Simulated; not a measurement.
Relaxation of C2H8AlF (12 atoms, charge 0, multiplicity 1), to a largest force component of 0.03 eV/Å in at most 50 steps.

All numbers below come from RKS BHLYP/6-31G*.

```xyz
12
Properties=species:S:1:pos:R:3
Al 0.008 -0.523 -0.516
C -0.053 -0.283 2.644
H -1.041 -0.256 3.090
H 0.700 -0.345 3.421
H 0.111 0.641 2.090
H 1.321 0.327 -0.675
C -1.770 0.039 -1.062
H -2.556 -0.578 -0.631
H -1.965 1.075 -0.787
H -1.870 -0.020 -2.146
F 0.213 -2.074 0.078
H 0.036 -1.162 1.992
```

**Question.** Where does it end, and by what steps?

**Answer.** The run converged. The force dipped under the threshold on the way, but the program's further checks kept it going. After 19 steps the energy has fallen by 0.045 eV; H3 moved furthest, 0.56 Å.

```json
{"step": "0", "energy less start (eV)": "0.0000", "largest force component (eV/Å)": "0.470", "accepted": "yes"}
{"step": "1", "energy less start (eV)": "-0.0235", "largest force component (eV/Å)": "0.665", "accepted": "yes"}
{"step": "2", "energy less start (eV)": "-0.0281", "largest force component (eV/Å)": "0.633", "accepted": "yes"}
{"step": "3", "energy less start (eV)": "-0.0312", "largest force component (eV/Å)": "0.602", "accepted": "yes"}
{"step": "4", "energy less start (eV)": "-0.0335", "largest force component (eV/Å)": "0.526", "accepted": "yes"}
{"step": "5", "energy less start (eV)": "-0.0385", "largest force component (eV/Å)": "0.275", "accepted": "yes"}
{"step": "6", "energy less start (eV)": "-0.0386", "largest force component (eV/Å)": "0.282", "accepted": "yes"}
{"step": "7", "energy less start (eV)": "-0.0412", "largest force component (eV/Å)": "0.069", "accepted": "yes"}
{"step": "8", "energy less start (eV)": "-0.0419", "largest force component (eV/Å)": "0.047", "accepted": "yes"}
{"step": "9", "energy less start (eV)": "-0.0423", "largest force component (eV/Å)": "0.044", "accepted": "yes"}
{"step": "10", "energy less start (eV)": "-0.0426", "largest force component (eV/Å)": "0.042", "accepted": "yes"}
{"step": "11", "energy less start (eV)": "-0.0421", "largest force component (eV/Å)": "0.195", "accepted": "no"}
{"step": "12", "energy less start (eV)": "-0.0346", "largest force component (eV/Å)": "0.233", "accepted": "no"}
{"step": "13", "energy less start (eV)": "-0.0429", "largest force component (eV/Å)": "0.013", "accepted": "yes"}
{"step": "14", "energy less start (eV)": "-0.0432", "largest force component (eV/Å)": "0.098", "accepted": "yes"}
{"step": "15", "energy less start (eV)": "-0.0436", "largest force component (eV/Å)": "0.047", "accepted": "yes"}
{"step": "16", "energy less start (eV)": "-0.0441", "largest force component (eV/Å)": "0.059", "accepted": "yes"}
{"step": "17", "energy less start (eV)": "-0.0444", "largest force component (eV/Å)": "0.113", "accepted": "yes"}
{"step": "18", "energy less start (eV)": "-0.0447", "largest force component (eV/Å)": "0.055", "accepted": "yes"}
{"step": "19", "energy less start (eV)": "-0.0452", "largest force component (eV/Å)": "0.026", "accepted": "yes"}
```

```xyz
12
Properties=species:S:1:pos:R:3
Al 0.086 -0.562 -0.568
C -0.122 -0.250 2.533
H -1.188 -0.061 2.587
H 0.296 -0.272 3.533
H 0.364 0.554 1.984
H 1.367 0.339 -0.735
C -1.744 0.023 -0.863
H -2.469 -0.586 -0.327
H -1.887 1.060 -0.564
H -1.998 -0.038 -1.922
F 0.370 -2.154 -0.223
H 0.059 -1.214 2.065
```

Whether the end is a true minimum wasn't checked by a vibrational analysis.

Run time: 73 s on 1 thread of Arm Neoverse V2, with other jobs on the host, peak memory 0.15 GiB.
